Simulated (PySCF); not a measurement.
Results of a calculation; reference values are marked as such.
# SiGe2H6Cl

SiGe2H6Cl is a small molecule (built as: Ge site whose three back bonds go to SiH3, GeH3, Cl), neutral, doublet. The structure, one conformer, was relaxed in the gas phase by PBE0-D3(BJ)/def2-SVP. No frequency run checks that it is a minimum.

SMILES: [SiH3][Ge]([Cl])[GeH3]

```csv
atom,x (Å),y (Å),z (Å)
Ge1,0.087,-0.878,0.619
Si2,-2.077,-0.057,-0.014
Ge3,2.004,0.571,0.185
Cl4,0.378,-2.627,-0.675
H5,-2.076,0.324,-1.461
H6,-2.406,1.141,0.817
H7,-3.085,-1.131,0.223
H8,2.056,0.960,-1.305
H9,3.294,-0.172,0.568
H10,1.865,1.843,1.044
```

EPR values by unrestricted B3LYP, IGLO-III on Cl Si, def2-TZVP-core on Ge, pcH-1 on H (-core: s and p functions uncontracted, three tight s functions added).

(1) Predict g and the largest hyperfine couplings. Where does the spin sit?

(2) How do the isotropic couplings move with BHandHLYP?

Results:

(1) g = 2.0026, 2.0109, 2.0408. The spin sits on Ge1 (72 %, bonded to 1 Cl + 1 Ge + 1 Si) by Mulliken populations.
```json
{"atom": "Ge1", "isotope": "73Ge", "isotropic (MHz)": "-176.7", "dipolar, principal values (MHz)": "-59.3, 29.4, 29.9"}
{"atom": "Si2", "isotope": "29Si", "isotropic (MHz)": "-58.4", "dipolar, principal values (MHz)": "-19.1, 8.3, 10.8"}
{"atom": "H8", "isotope": "1H", "isotropic (MHz)": "72.3", "dipolar, principal values (MHz)": "-2.0, -0.2, 2.2"}
{"atom": "H5", "isotope": "1H", "isotropic (MHz)": "63.2", "dipolar, principal values (MHz)": "-2.6, 0.1, 2.5"}
{"atom": "Cl4", "isotope": "35Cl", "isotropic (MHz)": "10.2", "dipolar, principal values (MHz)": "-20.3, -17.1, 37.5"}
{"atom": "Ge3", "isotope": "73Ge", "isotropic (MHz)": "-23.7", "dipolar, principal values (MHz)": "-7.3, 3.1, 4.2"}
```

(2) Ge1 -176.7 to -195.2 MHz, Si2 -58.4 to -56.6 MHz, H8 72.3 to 70.4 MHz, H5 63.2 to 61.7 MHz.

Hyperfine couplings lack scalar relativity, which matters from Cu on.

Time and hardware: of two timed runs behind this (inputs of 10 atoms), the shorter needed 6.2 min of wall time and the longer 6.3 min, on one thread of Arm Neoverse V1. The hosts were shared with other jobs.
